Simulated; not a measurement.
Results at the PBE0-D4/def2-TZVP geometry: size of the dipole moment (B3LYP/def2-TZVPP) 1.96 D; ideal-gas entropy at 298 K and 1 bar (rigid rotor, harmonic PBE0-D4/def2-TZVP) 357 J/(mol·K); zero-point energy (PBE0-D4/def2-TZVP) 173.6 kJ/mol.

Each molecule was computed in one conformer, which needn't be the lowest.

Which molecule gave them?
A. `[CH3][W](=[NH])(=[NH])[F]`
B. `[O]=[W]([F])([F])=[S]`
C. `[CH3][W](=[O])(=[O])[F]`
D. `[OH][W]([OH])([Cl])([Cl])([Cl])[Cl]`

A. The others give `[CH3][W](=[O])(=[O])[F]`: 3.01, 348, 116.1; `[O]=[W]([F])([F])=[S]`: 1.20, 339, 25.1; `[OH][W]([OH])([Cl])([Cl])([Cl])[Cl]`: 1.05, 433, 86.1.

B3LYP here is the variant with VWN-RPA as its local correlation; programs differ in this.

Wall times of runs on species here: PBE0-D4/def2-TZVP vibrational analysis (4 runs), 33 s to 2.7 min each. They ran on 2 to 4 threads of various AMD EPYC, Arm Neoverse and Intel Xeon processors, plus one NVIDIA H100 GPU for one of the runs. Shared hosts and GPUs; development build.
